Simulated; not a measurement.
Values are calculated unless marked as measured or tabulated.
Hf I, configuration [Xe] 4f14 5d2 6s2. Level of theory: Dirac Kohn-Sham, Wu-Cohen GGA, spin-unpolarised, spherical densities, finite nucleus; open shells are shared between the two j in proportion to 2j + 1; Fermi nuclear charge, rms radius 5.347 fm (a radial shooting solver on a logarithmic mesh with Libxc functionals).

Radial electron density D(r) = 4 pi r^2 rho(r):

r (bohr)  D(r) (e/bohr)
0.004102          49.09
0.004814          58.19
0.005649          67.79
0.00663           77.39
0.00778           86.32
0.00913           93.80
0.01071           99.00
0.01267           101.3
0.01487           100.4
0.01745           97.02
0.02048           92.73
0.02404           89.82
0.02821           90.73
0.0331            96.99
0.03916           108.6
0.04595           121.1
0.05392           129.5
0.06328           129.5
0.07426           120.7
0.08714           108.2
0.1023            100.9
0.121             104.5
0.142             114.5
0.1666            118.9
0.1955            108.1
0.2294            85.21
0.2692            64.88
0.3159            59.15
0.3737            65.93
0.4386            70.60
0.5147            64.14
0.604             49.14
0.7088            33.92
0.8318            23.60
0.9761            17.80
1.155             13.66
1.355             9.946
1.59              6.536
1.866             3.994
2.19              2.490
2.57              1.732
3.016             1.309
3.567            0.9452
4.186            0.6101
4.912            0.3273
5.765            0.1451
6.765           0.05365
7.939           0.01602
9.316          0.003730
11.02         0.0006092

D(r) has 4 maxima, at r = 0.0131, 0.0584, 0.163, 0.435 bohr, and minima at 0.0252, 0.106, 0.308 bohr, inside which lie 2.01, 11.12, 29.82 electrons.

The run behind this took 0.22 s on one thread (processor not recorded).
